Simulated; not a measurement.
Results of a calculation; reference values are marked as such.
Valence configurations of Am2+ (all share [Rn]). Level of theory: scalar-relativistic Kohn-Sham, r2SCAN, spin-polarised, spherical densities, finite nucleus; open shells are filled with parallel spins first (spin-orbit coupling, left out, can overturn this in heavy ions); meta-GGA in the generalised Kohn-Sham scheme; Fermi nuclear charge, rms radius 5.9048 fm (a radial shooting solver on a logarithmic mesh with Libxc functionals). Energies are relative to 5f7; eigenvalues in eV for spin up.

| valence | E (eV) | moment (Bohr magnetons) | e(5f) | e(6d) | e(7p) | e(7s) |
|---|---|---|---|---|---|---|
| 5f7 | 0.000 | 7 | -17.432 | - | - | - |
| 5f6 7p1 | 9.974 | 7 | -24.242 | - | -12.145 | - |
| 5f6.5 6d0.5 | 2.382 | 7 | -19.275 | -14.073 | - | - |
| 5f5 7s2 | 14.131 | 5 | -28.685 | - | - | -18.289 |
| 5f6 6d1 | 5.267 | 7 | -21.140 | -14.900 | - | - |
| 5f4 6d1 7s2 | 25.647 | 5 | -32.774 | -20.129 | - | -19.202 |
| 5f6 7s1 | 4.470 | 7 | -22.838 | - | - | -17.023 |

NIST lists [Rn] 5f7 as the ground configuration; this level of theory agrees among the configurations tried. The energies are those of spherical high-spin densities, not of single terms.

Time and hardware: 7 timed runs behind this needed 0.27 to 0.3 s of wall time each (median 0.29 s), on one thread (processor not recorded).
